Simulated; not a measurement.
`C=C[CH2][Al]([Cl])[Cl]` + H₂S → `[SH][Al]([Cl])[Cl]` + propene at 298.15 K and 1 bar (ligand exchange at the Al–C bond).

Isolated molecules relaxed with PBE0-D4/def2-TZVP; ΔE leaves out vibrations. CCSD(T)/CBS adds triple-zeta CCSD(T) − MP2 to the extrapolated MP2 energy (def2 sets, frozen cores). This one scheme is used for every species. One conformer a species, not always the lowest.

```
                 species  CCSD(T)/CBS energy (Eh)  H − E (kJ/mol)  S (J/(mol·K))
`C=C[CH2][Al]([Cl])[Cl]`              -1278.87133           216.3          382.1
                     H₂S               -398.97279            49.9          205.7
    `[SH][Al]([Cl])[Cl]`              -1560.13922            52.2          338.6
                  `C=CC`               -117.74610           222.5          264.5
```

H − E and S are ideal-gas, rigid-rotor, harmonic terms from PBE0-D4/def2-TZVP, for one conformer and one mirror image of each species. 1 Eh = 2625.50 kJ/mol, R = 8.31446 J/(mol·K).

Task: By hand: ΔE, ΔH, ΔS and ΔG.

Result: ΔE = (-1560.13922) + (-117.74610) − (-1278.87133) − (-398.97279) = -0.04120 Eh = -108.2 kJ/mol. Δ(H − E) = 52.2 + 222.5 − 216.3 − 49.9 = 8.5, so ΔH = -99.7 kJ/mol. ΔS = 338.6 + 264.5 − 382.1 − 205.7 = 15.3 J/(mol·K). ΔG = -99.7 − 298.15 × (15.3)/1000 = -104.3 kJ/mol.

Task: By hand: the equilibrium constant, and the temperature at which ΔG would vanish if ΔH and ΔS stayed fixed.

Result: log₁₀ K = −ΔG/(RT ln 10) = 18.3. ΔH and −TΔS have one sign here, so there is no such temperature.

ΔH outweighs TΔS. A doubt of 5 kJ/mol in ΔE shifts log₁₀ K by 0.9 here. Other conformers and mirror images would add mixing entropy, several J/(mol·K) or more a flexible species. These are equilibria of isolated gas molecules and say nothing of rates. Largest T1 diagnostic: 0.010 (customary marks: 0.02 for closed shells, 0.045 for open ones).

Wall-clock times of runs on species here (3 to 11 atoms): PBE0-D4/def2-TZVP relaxation (4 runs), 0.6 to 80 s each; PBE0-D4/def2-TZVP vibrational analysis (4 runs), 2.9 s to 5 min each. They ran on 2 to 4 threads of Arm Neoverse V1 or Arm Neoverse V2 (where recorded). Some hosts were shared with other jobs. The program was a development build.
